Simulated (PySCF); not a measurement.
Ranking problems on computed properties.

Each SMILES stands for a single optimised conformer of the isolated species, non-relativistic unless stated; the electronic structure was computed with PySCF and density fitting.

The conformers computed, where there is a choice (atom-mapped SMILES and torsion angles):
- `[CH2:1]=[C:2]([CH3:3])[Si@H:4]([CH2:5][CH3:6])[S:7][SiH3:8]`: C1–C2–Si4–C5 74°, C2–Si4–C5–C6 57°, C2–Si4–S7–Si8 -54°
- `[CH3:1][CH2:2][C@@H:3]1[CH2:4][C:5]12[CH2:6][CH2:7]2`: C1–C2–C3–C4 159°
- `[CH3:1][c:2]1[cH:3][cH:4][n:5][n:6]1[CH:7]([CH3:8])[CH3:9]`: N5–N6–C7–C8 61°
- `[H]/[N:9]=[CH:8]/[CH2:7]/[CH:6]=[C:4](\[CH2:3][N:2]=[CH2:1])[CH3:5]`: C1–N2–C3–C4 123°, N2–C3–C4–C5 71°, C4–C6–C7–C8 78°, C6–C7–C8–N9 -125°
- `[CH3:1][NH:2][N:3]([SiH3:4])[CH2:5][C:6]([CH3:7])([CH3:8])[CH3:9]`: C1–N2–N3–Si4 68°, N2–N3–C5–C6 -76°, N3–C5–C6–C7 -165°
- `[CH3:1][CH2:2][CH2:3][c:4]1[cH:5][n:6][cH:7][n:8]1[CH3:9]`: C1–C2–C3–C4 179°, C2–C3–C4–C5 -88°
- `[CH3:1][C:2]([CH3:3])([CH3:4])[c:5]1[cH:6][n:7][nH:8][cH:9]1`: C1–C2–C5–C6 -1°
- `[CH3:1][CH2:2][CH2:3][NH:4][N:5]([CH3:6])[SiH:7]([CH3:8])[CH3:9]`: C1–C2–C3–N4 174°, C2–C3–N4–N5 -179°, C3–N4–N5–C6 92°, N4–N5–Si7–C8 -41°
- `[CH3:1][S:2][C@H:3]([SiH3:4])[SiH2:5][CH:6]1[CH2:7][CH2:8]1`: C1–S2–C3–Si4 -85°, S2–C3–Si5–C6 179°, C3–Si5–C6–C7 176°
- `[CH:1]#[C:2][CH2:3][NH:4]/[N:5]=[C:6](/[CH3:7])[CH2:8][CH3:9]`: C2–C3–N4–N5 -91°, C3–N4–N5–C6 158°, N5–C6–C8–C9 -83°

Question: Rank by dipole moment, highest first (PBE0/pcSseg-1 at GFN2-xTB geometries).
A. `CC(C)(C)c1cn[nH]c1`
B. `Cc1ccnn1C(C)C`
C. `C=C(C)[Si@H](CC)S[SiH3]`
D. `CNN([SiH3])CC(C)(C)C`
E. `[C@H]1(CC12CC2)CC`
F. `[H]/N=C/C/C=C(/C)CN=C`
G. `CCCc1cncn1C`

Answer: G (4.32 D), B (2.57 D), A (2.27 D), C (1.98 D), F (1.29 D), D (0.99 D), E (0.11 D).

Question: Rank by HOMO energy, highest first (PBE0/pcSseg-1 at GFN2-xTB geometries).
A. `CC(C)(C)c1cn[nH]c1`
B. `CC[C@@H]1CC12CC2`
C. `CC(n1c(ccn1)C)C`
D. `CCCNN(C)[SiH](C)C`
E. `C(c1cncn1C)CC`

Answer: D (-5.96 eV), E (-6.21 eV), C (-6.68 eV), A (-6.81 eV), B (-7.58 eV).

Question: Rank by HOMO–LUMO gap, highest first (PBE0/pcSseg-1 at GFN2-xTB geometries).
A. `CS[C@H]([SiH3])[SiH2]C1CC1`
B. `[C@H]1(CC21CC2)CC`
C. `CC(c1cn[nH]c1)(C)C`
D. `C#CCN/N=C(/C)CC`
E. `CCCc1cncn1C`

Answer: B (9.14 eV), C (7.39 eV), E (7.01 eV), A (6.68 eV), D (6.56 eV).

Question: By how much do the two ends of that ranking differ?

Answer: By 2.58 eV, between `CC[C@@H]1CC12CC2` and `C#CCN/N=C(/C)CC`.

Question: Rank by smallest rotational constant, lowest first (GFN2-xTB).
A. `CNN([SiH3])CC(C)(C)C`
B. `C=C(C)[Si@H](CC)S[SiH3]`
C. `CS[C@H]([SiH3])[SiH2]C1CC1`
D. `CC[C@@H]1CC12CC2`

Answer: C (0.512 GHz), B (0.606 GHz), A (0.733 GHz), D (1.584 GHz).

Timing: 10 timed runs behind this (PBE0/pcSseg-1 NMR shielding; inputs of 19 to 27 atoms) took 39 s to 2.9 min of wall time each (median 67 s), on one thread of various Arm Neoverse and Intel Xeon processors (where recorded). Some hosts were shared with other jobs.
